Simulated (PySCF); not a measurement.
Molecule: `InChI=1S/Se6/c1-2-4-6-5-3-1`.

Geometry (Å), atoms numbered from 1 in this order:
```xyz
6

Se    1.046   -1.833   -0.320
Se    2.084    0.019    0.661
Se    1.052    1.779   -0.485
Se   -1.044    1.835    0.563
Se   -2.082   -0.018   -0.418
Se   -1.049   -1.778    0.729
```

Geometry PBE0-D3(BJ)/def2-SVP throughout; GIAO in PySCF, gas phase, one conformer, non-relativistic; equivalent atoms averaged; basis pcSseg-1.

Problem. How do the absolute shieldings σ depend on the functional? (ppm; last column core-seconds on shared hosts with different chips, so compare them loosely)

Solution. 
| functional | kind | Se1/Se2/Se3/Se4/Se5/Se6 | core-s |
| --- | --- | --- | --- |
| HF | Hartree–Fock | 1367.5 | 59 |
| LDA | LDA | 841.0 | 50 |
| PBE | GGA | 944.4 | 54 |
| BLYP | GGA | 813.5 | 56 |
| BP86 | GGA | 896.9 | 54 |
| OPBE | GGA | 1085.1 | 54 |
| KT2 | GGA | 1034.4 | 55 |
| KT3 | GGA | 1043.0 | 44 |
| B97-D | GGA | 827.0 | 56 |
| B3LYP | global hybrid | 916.8 | 51 |
| PBE0 | global hybrid | 1066.1 | 50 |
| mPW1PW91 | global hybrid | 1042.2 | 51 |
| WP04 | global hybrid | 748.4 | 74 |
| B97-2 | global hybrid | 1007.6 | 73 |
| BHandHLYP | global hybrid | 1074.5 | 75 |
| CAM-B3LYP | range-separated hybrid | 970.6 | 110 |
| wB97X-D | range-separated hybrid | 1046.0 | 110 |
| LC-wPBE | range-separated hybrid | 1130.9 | 95 |

Problem. What range do the values span?

Solution. Se1/Se2/Se3/Se4/Se5/Se6 (selenium bonded to 2 Se, in a 6-membered ring): from 748.4 ppm with WP04 to 1367.5 ppm with HF. 

Relativistic effects, spin–orbit coupling among them, are left out; they matter for Se and for the light atoms bonded to it.

Hardware for the timed runs behind this: one thread of AMD EPYC 9R45 or Arm Neoverse V2 (where recorded). Some machines were shared with other jobs.
